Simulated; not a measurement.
Steps of a relaxation of CH$_{8}$F$_{2}$N$_{2}$Si$_{2}$ (`N[Si@H](F)C[Si@@H](N)F`) with RKS PBE0-D4/def2-TZVP.

```sh
$ dft run in.yaml --threads 2 --pin off --events-out ev --progress --plain --max-ram 32768MiB --backend cuda --devices 0, --max-vram 18GiB
```

```yaml
crystal:
  periodic: [false, false, false]
  atoms:
    - {symbol: N, position_ang: [-0.592010, 2.058900, -0.884440]}
    - {symbol: Si, position_ang: [-1.070720, 0.423220, -1.084490]}
    - {symbol: F, position_ang: [-2.109520, 0.215340, 0.141020]}
    - {symbol: C, position_ang: [0.437900, -0.684150, -0.865630]}
    - {symbol: Si, position_ang: [1.201990, -0.603880, 0.863050]}
    - {symbol: N, position_ang: [0.062910, -1.245060, 1.968170]}
    - {symbol: F, position_ang: [2.450470, -1.633050, 0.949300]}
    - {symbol: H, position_ang: [0.156520, 2.434610, -1.440330]}
    - {symbol: H, position_ang: [-1.298840, 2.758760, -0.729050]}
    - {symbol: H, position_ang: [-1.885470, 0.084690, -2.249860]}
    - {symbol: H, position_ang: [1.190850, -0.419650, -1.605200]}
    - {symbol: H, position_ang: [0.154020, -1.714050, -1.076540]}
    - {symbol: H, position_ang: [1.836290, 0.679010, 1.156150]}
    - {symbol: H, position_ang: [-0.879920, -0.895810, 1.947280]}
    - {symbol: H, position_ang: [0.345510, -1.458870, 2.910550]}
basis:
  gaussian: {orbitals: def2-TZVP}
hamiltonian: {xc: pbe0, dispersion: d4}
relax: {f_tol: 0.005, max_steps: 150}
```

Positions (Å) and forces (eV/Å) along the path, 8 of 27 steps:

```xyz
15
step=1 energy=-25330.9100 eV
N    -0.592    2.059   -0.884   -0.026   -0.269   -0.210
Si   -1.071    0.423   -1.084    0.446    0.065    0.959
F    -2.110    0.215    0.141    0.204   -0.149   -0.160
C     0.438   -0.684   -0.866   -0.457    0.579    0.506
Si    1.202   -0.604    0.863   -0.039   -1.245   -0.372
N     0.063   -1.245    1.968    0.159    0.299   -0.130
F     2.450   -1.633    0.949   -0.265    0.295   -0.109
H     0.157    2.435   -1.440    0.146    0.054   -0.009
H    -1.299    2.759   -0.729   -0.082    0.040   -0.007
H    -1.885    0.085   -2.250   -0.127   -0.089   -0.429
H     1.191   -0.420   -1.605    0.199    0.183   -0.155
H     0.154   -1.714   -1.077   -0.065   -0.220    0.078
H     1.836    0.679    1.156    0.039    0.440    0.046
H    -0.880   -0.896    1.947   -0.184    0.014   -0.048
H     0.346   -1.459    2.911    0.054    0.004    0.043
15
step=4 energy=-25331.0265 eV
N    -0.657    2.040   -0.880    0.235    0.033   -0.085
Si   -1.090    0.400   -1.016   -0.052    0.121   -0.116
F    -2.109    0.062    0.179   -0.098   -0.052    0.078
C     0.422   -0.650   -0.842   -0.014    0.042   -0.082
Si    1.231   -0.646    0.829    0.002    0.025    0.135
N     0.087   -1.122    1.990   -0.273    0.051   -0.124
F     2.432   -1.704    0.842    0.123   -0.091   -0.006
H     0.271    2.340   -1.140   -0.112   -0.029    0.119
H    -1.309    2.808   -0.897   -0.044   -0.096   -0.036
H    -1.870    0.062   -2.236   -0.007    0.012    0.032
H     1.156   -0.327   -1.594   -0.018   -0.040    0.067
H     0.149   -1.683   -1.090    0.014    0.017    0.014
H     1.914    0.649    1.085   -0.014   -0.011    0.007
H    -0.894   -0.964    1.800    0.149   -0.037    0.057
H     0.265   -1.264    2.969    0.109    0.052   -0.061
15
step=6 energy=-25331.0643 eV
N    -0.664    2.015   -0.813    0.103    0.099   -0.140
Si   -1.108    0.388   -1.029   -0.022    0.068   -0.054
F    -2.163   -0.048    0.109    0.005   -0.022    0.034
C     0.400   -0.669   -0.855    0.027   -0.037   -0.047
Si    1.241   -0.635    0.801   -0.019   -0.009   -0.003
N     0.102   -1.073    1.978   -0.036    0.040   -0.048
F     2.447   -1.691    0.806    0.016    0.005    0.023
H     0.310    2.285   -0.790   -0.240   -0.026    0.078
H    -1.274    2.795   -1.010    0.118   -0.138    0.032
H    -1.862    0.136   -2.283    0.016    0.053    0.029
H     1.126   -0.394   -1.631   -0.033    0.006    0.044
H     0.109   -1.707   -1.055    0.002    0.003    0.015
H     1.924    0.668    1.030   -0.002   -0.036    0.012
H    -0.881   -0.961    1.777    0.053   -0.026    0.055
H     0.294   -1.111    2.965    0.012    0.020   -0.028
15
step=7 energy=-25331.0863 eV
N    -0.636    2.003   -0.863    0.544    0.190    0.014
Si   -1.110    0.388   -1.056   -0.016    0.117    0.057
F    -2.169   -0.033    0.085   -0.027   -0.106    0.006
C     0.377   -0.697   -0.867   -0.016   -0.031    0.006
Si    1.225   -0.617    0.782    0.035   -0.038    0.037
N     0.121   -1.068    1.986   -0.167    0.032   -0.005
F     2.469   -1.630    0.802    0.007    0.027   -0.023
H     0.307    2.267   -0.591   -0.509   -0.144   -0.060
H    -1.219    2.800   -1.052   -0.002   -0.030   -0.013
H    -1.863    0.189   -2.316   -0.010    0.003    0.003
H     1.102   -0.450   -1.650   -0.008   -0.017    0.008
H     0.071   -1.737   -1.023   -0.004   -0.017   -0.034
H     1.863    0.710    0.991    0.003   -0.014    0.019
H    -0.873   -1.073    1.804    0.170    0.027    0.016
H     0.334   -1.053    2.969    0.000    0.001   -0.032
15
step=8 energy=-25331.0942 eV
N    -0.635    1.994   -0.841    0.389    0.125   -0.006
Si   -1.110    0.382   -1.053   -0.012    0.057    0.014
F    -2.173   -0.069    0.073   -0.010   -0.068    0.018
C     0.377   -0.706   -0.874   -0.002   -0.031    0.003
Si    1.229   -0.616    0.773    0.010   -0.052    0.032
N     0.117   -1.041    1.979   -0.094    0.016    0.013
F     2.469   -1.633    0.801   -0.014    0.022   -0.011
H     0.297    2.251   -0.535   -0.379   -0.097   -0.035
H    -1.209    2.792   -1.047   -0.004   -0.008   -0.005
H    -1.860    0.202   -2.318    0.000    0.020    0.002
H     1.101   -0.459   -1.658   -0.014   -0.005   -0.001
H     0.070   -1.746   -1.032    0.006    0.011   -0.003
H     1.874    0.709    0.978    0.011   -0.002   -0.006
H    -0.875   -1.035    1.794    0.122    0.010    0.012
H     0.330   -1.023    2.961   -0.009    0.003   -0.026
15
step=17 energy=-25331.1567 eV
N    -0.691    1.929   -0.639   -0.009   -0.080    0.030
Si   -1.067    0.333   -1.100   -0.029    0.131    0.097
F    -2.203   -0.365   -0.183    0.070    0.054   -0.066
C     0.412   -0.774   -0.944   -0.027   -0.008    0.000
Si    1.300   -0.673    0.680    0.079   -0.150    0.278
N     0.133   -0.515    1.918   -0.054   -0.080   -0.304
F     2.233   -1.982    0.846   -0.190    0.239   -0.046
H    -0.216    2.137    0.228   -0.055   -0.098   -0.071
H    -1.267    2.701   -0.931   -0.011   -0.017   -0.032
H    -1.647    0.395   -2.465    0.019    0.008    0.056
H     1.124   -0.549   -1.743    0.013    0.004   -0.021
H     0.076   -1.807   -1.090    0.018   -0.009   -0.007
H     2.254    0.465    0.756   -0.050   -0.072    0.009
H    -0.804   -0.870    1.773    0.199    0.076    0.078
H     0.362   -0.428    2.893    0.026    0.002    0.000
15
step=25 energy=-25331.1777 eV
N    -0.777    1.864   -0.527    0.003   -0.002    0.008
Si   -1.060    0.297   -1.113   -0.001    0.001   -0.003
F    -2.178   -0.509   -0.270    0.001    0.001    0.000
C     0.463   -0.755   -0.997   -0.003   -0.003    0.001
Si    1.301   -0.732    0.661    0.002   -0.001   -0.004
N     0.167   -0.284    1.854    0.004    0.005    0.003
F     1.952   -2.180    0.907   -0.003    0.002    0.000
H    -0.412    1.988    0.405   -0.001    0.001   -0.004
H    -1.348    2.640   -0.817   -0.002   -0.002   -0.003
H    -1.604    0.429   -2.485    0.001    0.001    0.001
H     1.183   -0.428   -1.754    0.000    0.001    0.001
H     0.194   -1.790   -1.237    0.000    0.001   -0.001
H     2.433    0.219    0.747    0.000   -0.001    0.001
H    -0.774   -0.647    1.825    0.000   -0.004   -0.003
H     0.461   -0.113    2.803   -0.002    0.000    0.001
15
step=27 energy=-25331.1777 eV
N    -0.781    1.864   -0.527   -0.001    0.001   -0.001
Si   -1.060    0.296   -1.112    0.000    0.000    0.002
F    -2.175   -0.512   -0.267   -0.001    0.000   -0.001
C     0.465   -0.752   -0.998    0.001   -0.001    0.001
Si    1.301   -0.734    0.661    0.003    0.000   -0.001
N     0.169   -0.279    1.854    0.000    0.000   -0.001
F     1.942   -2.187    0.908   -0.001    0.002    0.000
H    -0.414    1.990    0.404    0.000   -0.001    0.000
H    -1.354    2.637   -0.818    0.001    0.000    0.000
H    -1.606    0.427   -2.484   -0.001    0.000    0.000
H     1.186   -0.420   -1.752    0.000    0.000    0.001
H     0.200   -1.787   -1.243   -0.001    0.000    0.000
H     2.439    0.209    0.749    0.000    0.000    0.001
H    -0.773   -0.641    1.823   -0.001    0.000    0.000
H     0.462   -0.109    2.802    0.001    0.000    0.000
```

Run time 2.7 min (2 threads of an AMD EPYC 7R13 on a shared host and a share of an NVIDIA H100 80 GB); peak host memory 0.93 GiB.
